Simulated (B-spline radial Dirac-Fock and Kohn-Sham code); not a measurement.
**Sg⁴⁺: photoemission with Cr Kα (5414.7 eV) photons**

System: seaborgium as Sg⁴⁺ in the configuration 1s2 2s2 2p6 3s2 3p6 3d10 4s2 4p6 4d10 4f14 5s2 5p6 5d10 5f14 6s2 6p6 6d2 (predicted ground configuration).

The run's input, task.json:

```json
{"items": [{
  "Z": 106,
  "q": 4,
  "cfg": [[1, 0, 2], [2, 0, 2], [2, 1, 6], [3, 0, 2], [3, 1, 6], [3, 2, 10], [4, 0, 2], [4, 1, 6], [4, 2, 10], [4, 3, 14], [5, 0, 2], [5, 1, 6], [5, 2, 10], [5, 3, 14], [6, 0, 2], [6, 1, 6], [6, 2, 2]],
  "A": 269,
  "rrms": 5.9666,
  "do": ["binding", "quiet", "photo", "scan"],
  "hv": [60, 107.0, 206.0, 303.0, 400, 1000, 1330.0, 2380.0, 5414.7, 17479.3, 18200.0, 30000, 40000, 45700.0, 61100.0, 150000]
}]}
```

Launch: `python xray_run.py task.json out`

The computed values come from a radial atomic solver: independent-particle photoionisation in a Dirac-Hartree-Slater potential with a Latter tail, all multipoles, thresholds from Dirac-Fock ΔSCF. The asymmetry parameter β is from the dipole term alone. Kinetic energies are from the vacuum level. Open shells are spread statistically over j, without multiplet splitting.

| subshell | electrons | binding (eV) | kinetic (eV) | σ (kb) | β |
| --- | --- | --- | --- | --- | --- |
| 3d5/2 | 6 | 5343.6 | 71.09 | 164 | 0.38 |
| 4s | 2 | 2494.7 | 2920.0 | 5.17 | 1.36 |
| 4p1/2 | 2 | 2269.1 | 3145.6 | 6.15 | 1.52 |
| 4p3/2 | 4 | 1738.3 | 3676.4 | 19.4 | 1.45 |
| 4d3/2 | 4 | 1388.8 | 4025.9 | 22.3 | 1.28 |
| 4d5/2 | 6 | 1298.2 | 4116.5 | 30.0 | 1.38 |
| 4f5/2 | 6 | 837.2 | 4577.5 | 13.1 | 1.08 |
| 4f7/2 | 8 | 811.9 | 4602.8 | 15.9 | 1.05 |
| 5s | 2 | 651.4 | 4763.3 | 1.75 | 1.46 |
| 5p1/2 | 2 | 553.5 | 4861.2 | 2.00 | 1.66 |
| 5p3/2 | 4 | 411.4 | 5003.3 | 5.40 | 1.56 |
| 5d3/2 | 4 | 267.4 | 5147.3 | 5.07 | 1.39 |
| 5d5/2 | 6 | 246.4 | 5168.3 | 6.65 | 1.43 |
| 5f5/2 | 6 | 79.75 | 5335.0 | 2.01 | 1.10 |
| 5f7/2 | 8 | 76.13 | 5338.6 | 2.39 | 1.05 |
| 6s | 2 | 143.3 | 5271.4 | 0.404 | 1.48 |
| 6p1/2 | 2 | 108.9 | 5305.8 | 0.410 | 1.69 |
| 6p3/2 | 4 | 81.75 | 5332.9 | 0.947 | 1.58 |
| 6d3/2 | 0.8 | 45.79 | 5368.9 | 0.116 | 1.40 |
| 6d5/2 | 1.2 | 44.13 | 5370.6 | 0.149 | 1.43 |

Branching ratios of the spin-orbit partners (statistical value in brackets): 4p 3.16 (2.00), 4d 1.34 (1.50), 4f 1.21 (1.33), 5p 2.70 (2.00), 5d 1.31 (1.50), 5f 1.19 (1.33), 6p 2.31 (2.00), 6d 1.29 (1.50).
